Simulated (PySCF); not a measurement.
B(F)(Cl)2(NH3) (BCl2FH3N), SMILES ClB(Cl)F.N (of its parts, which are bonded in the computed structure), neutral, multiplicity 1.

Geometry optimised at TPSSh-D3(BJ)/def2-SVP.

Level of theory: PySCF 2.14.0 with TPSSh-D3(BJ)/def2-SVP.

Frequencies are harmonic and unscaled.

```csv
mode,ν (cm⁻¹),IR (km/mol),Raman (Å⁴/amu),depolarisation,moving atoms (share of kinetic energy)
1,142,0.1,0.0,–,H 99 %
2,209,5.0,1.8,0.61,"Cl 63 %, F 15 %, N 14 %"
3,229,9.6,0.3,0.75,"N 34 %, Cl 26 %, H 24 %, F 15 %"
4,299,6.8,0.8,0.66,"Cl 31 %, F 23 %, H 21 %, N 14 %, B 10 %"
5,342,0.1,1.4,0.75,"F 45 %, Cl 45 %"
6,373,11.0,2.0,0.55,"F 35 %, N 28 %, Cl 24 %"
7,514,8.2,4.5,0.03,"Cl 36 %, N 27 %, F 18 %, H 11 %, B 9 %"
8,689,103.3,4.2,0.75,"B 41 %, H 35 %, Cl 14 %, N 10 %"
9,737,122.1,1.3,0.75,"B 69 %, H 14 %, N 12 %"
10,860,62.2,0.9,0.74,"H 53 %, N 16 %, B 15 %, F 15 %"
11,972,316.4,0.4,0.75,"B 46 %, H 40 %, N 12 %"
12,1198,281.5,0.2,0.72,"B 69 %, F 24 %"
13,1334,183.6,3.2,0.30,"H 82 %, N 18 %"
14,1610,28.2,5.2,0.74,H 95 %
15,1620,18.2,5.8,0.75,H 96 %
16,3412,16.1,122.8,0.02,H 98 %
17,3532,45.0,77.0,0.75,"H 92 %, N 8 %"
18,3547,62.0,40.7,0.72,"H 92 %, N 8 %"
```
